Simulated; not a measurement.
All-electron atom: the oxygen ion O3+ in 1s1.5 2s2 2p1 3d0.5 (fractional occupations, a model configuration).

All-electron calculation, Dirac Kohn-Sham, BP86, spin-unpolarised, spherical densities, point nucleus; open shells are shared between the two j in proportion to 2j + 1. Program: a radial shooting solver on a logarithmic mesh with Libxc functionals.

Energy parts (eV):
total: -1643.427
kinetic: 1643.178
electron-nucleus: -3609.347
Hartree: 473.310
exchange-correlation: -150.569

Orbitals (lengths in bohr, moments of r in powers of bohr; <r^-3> diverges for s and p1/2; r(max) is where P^2 peaks):
| orbital | occ. | eigenvalue (eV) | <r^2> | r(max) | <r^-3> | <r^4> | small-component weight |
|---|---|---|---|---|---|---|---|
| 1s1/2 | 1.5 | -631.6497 | 0.05112 | 0.1273 | - | 0.006765 | 8.04e-04 |
| 2s1/2 | 2 | -89.1797 | 1.011 | 0.7692 | - | 1.781 | 1.31e-04 |
| 2p1/2 | 0.333333 | -75.6244 | 0.8798 | 0.6500 | - | 1.564 | 1.23e-04 |
| 2p3/2 | 0.666667 | -75.5433 | 0.8815 | 0.6508 | 10.45 | 1.570 | 1.23e-04 |
| 3s1/2 | 0 | -27.5635 | 7.460 | 2.353 | - | 82.42 | 3.52e-05 |
| 3p1/2 | 0 | -24.0678 | 8.001 | 2.410 | - | 97.76 | 3.22e-05 |
| 3p3/2 | 0 | -24.0538 | 8.010 | 2.412 | 1.792 | 97.97 | 3.22e-05 |
| 3d3/2 | 0.2 | -19.7926 | 7.523 | 2.142 | 0.2127 | 95.74 | 2.67e-05 |
| 3d5/2 | 0.3 | -19.7906 | 7.525 | 2.143 | 0.2125 | 95.78 | 2.67e-05 |
| 4f5/2 | 0 | -9.4165 | 27.34 | 4.281 | 0.01902 | 1127 | 1.12e-05 |
| 4f7/2 | 0 | -9.4163 | 27.34 | 4.281 | 0.01902 | 1127 | 1.12e-05 |

The highest occupied level is 3d5/2 at -19.791 eV. The configuration is held as typed, so some empty levels lie below it. The density falls to 0.001 e/bohr^3 at r = 3.21 bohr.

The run behind this needed 0.11 s of wall time on one thread (processor not recorded).
